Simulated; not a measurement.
Reactions of H3IOSi (`O[SiH2]I`).

Computed with an electronic-structure code on PBE0-D4/def2-TZVP structures; ΔE is electronic, products minus reactants. CCSD(T)/CBS adds triple-zeta CCSD(T) − MP2 to the extrapolated MP2 energy (def2 sets, frozen cores). This one scheme is used for every species. DFT in def2-TZVPP. B3LYP here is the variant with VWN-RPA as its local correlation; programs differ in this. def2 core potentials past Kr. For Ge, I, Te outer-core shells are correlated without core-valence functions, which leaves a few kJ/mol of doubt a bond. Scalar relativity is left out up to krypton. One conformer a species, not always the lowest.

| reaction | ωB97M-V (kJ/mol) | B3LYP-D4 (kJ/mol) | HF/CBS(def2) (kJ/mol) | B2PLYP (kJ/mol) | CCSD(T)/CBS(def2) (kJ/mol) |
| --- | --- | --- | --- | --- | --- |
| `O[SiH2]I` + `CBSCN` → `CB[SiH](O)I` + `NCS` | 127 | 124 | 128 | 130 | 125 |
| `O[SiH2]I` + `[GeH3][TeH]` → `O[SiH2][TeH]` + `[GeH3][I]` | 11 | 11 | 11 | 11 | 12 |
| `O[SiH2]I` + `CS[SiH](O)O` → `O[SiH2]S[SiH](O)O` + `CI` | 3 | 2 | 17 | 4 | 2 |
| `O[SiH2]I` + `CCCC(C)(C)C` → `CC[SiH2]I` + `CC(C)(C)CO` | 134 | 133 | 140 | 136 | 138 |
| `O[SiH2]I` + CH₃SH → `CS[SiH2]O` + HI | 22 | 21 | 33 | 24 | 25 |
| `O[SiH2]I` + `Cl[SiH2]S[SiH](Cl)Cl` → `O[SiH2]S[SiH](Cl)Cl` + `Cl[SiH2]I` | -6 | -2 | -3 | -5 | -6 |
| `O[SiH2]I` + `C#C[SiH](F)CF` → `O[SiH](I)CF` + `C#C[SiH2]F` | -3 | -4 | -1 | -3 | -5 |
| `O[SiH2]I` + `CC(=S)CF` → `FC[SiH2]I` + `CC(O)=S` | 92 | 90 | 105 | 96 | 101 |
| `O[SiH2]I` + `NC[SiH2]O` → `N[SiH2]I` + `OC[SiH2]O` | 61 | 59 | 63 | 61 | 63 |
| `O[SiH2]I` → `OI` + `[SiH2]` | 558 | 548 | 570 | 557 | 564 |

Largest T1 diagnostic: 0.017, for `CC(O)=S`.

Wall-clock times of runs on species here (2 to 23 atoms): PBE0-D4/def2-TZVPP single point (30 runs), 0.25 to 14 s each on 2 to 4 threads, plus one NVIDIA H100 GPU for 5 of the runs; PBE0-D4/def2-TZVP vibrational analysis (19 runs), 0.9 s to 4.4 min each on 2 to 4 threads. They ran on various AMD EPYC, Arm Neoverse and Intel Xeon processors (where recorded). Some hosts and some GPUs were shared, so the times are rough. The program was a development build.
